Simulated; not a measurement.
Values are calculated unless marked as measured or tabulated.
All-electron atom: Tl IV in [Xe] 4f14 5d10.

Level of theory: scalar-relativistic Kohn-Sham, r2SCAN, spin-polarised, spherical densities, finite nucleus; meta-GGA in the generalised Kohn-Sham scheme; Fermi nuclear charge, rms radius 5.4759 fm (a radial shooting solver on a logarithmic mesh with Libxc functionals).

Energy parts (eV):
| part | energy |
|---|---|
| total | -550785.78 |
| kinetic | 620016.40 |
| electron-nucleus | -1371032.96 |
| Hartree | 210520.96 |
| exchange-correlation | -10290.18 |

Orbitals (lengths in bohr, moments of r in powers of bohr; <r^-3> diverges for s and p1/2; r(max) is where P^2 peaks; r(90%) holds 90 % of the orbital's charge):
| orbital | occ. | eigenvalue (eV) | <1/r> | r(90%) | <r^-3> | r(max) |
|---|---|---|---|---|---|---|
| 1s | 2 | -85716.37 | 99.39 | 0.0299 | - | 0.01003 |
| 2s | 2 | -15315.72 | 23.35 | 0.107 | - | 0.05812 |
| 2p | 6 | -13177.40 | 20.59 | 0.102 | 28150 | 0.04832 |
| 3s | 2 | -3689.660 | 8.666 | 0.260 | - | 0.1638 |
| 3p | 6 | -3071.526 | 7.858 | 0.268 | 6517 | 0.1637 |
| 3d | 10 | -2428.980 | 7.372 | 0.252 | 794.8 | 0.1335 |
| 4s | 2 | -853.1156 | 3.717 | 0.561 | - | 0.3689 |
| 4p | 6 | -649.6232 | 3.350 | 0.604 | 1586 | 0.3888 |
| 4d | 10 | -409.6275 | 3.008 | 0.654 | 170.9 | 0.3954 |
| 5s | 2 | -162.7887 | 1.541 | 1.26 | - | 0.8093 |
| 4f | 14 | -144.5765 | 2.604 | 0.745 | 34.10 | 0.3590 |
| 5p | 6 | -107.3902 | 1.318 | 1.46 | 281.7 | 0.9052 |
| 5d | 10 | -44.6965 | 0.9779 | 2.01 | 19.27 | 1.109 |

The highest occupied level is 5d at -44.696 eV. The electron density at the nucleus is 2.718e+06 e/bohr^3 (large components only). Summed over all electrons, <r^2> = 37.25 bohr^2, which gives a Langevin (diamagnetic) susceptibility term of -29.5 x 10^-6 cm^3/mol. For comparison, the ionisation energy in NIST's Atomic Spectra Database is 51.14 eV (measured). In exact Kohn-Sham theory the highest level is minus the ionisation energy, but local and semilocal functionals leave it too shallow, through self-interaction and a potential that decays too fast; potentials with the right tail come closer.

Beside tabulated values, note that scalar-relativistic runs lack spin-orbit coupling.

Cost: the run behind this took 0.22 s (wall time) on one thread (processor not recorded).
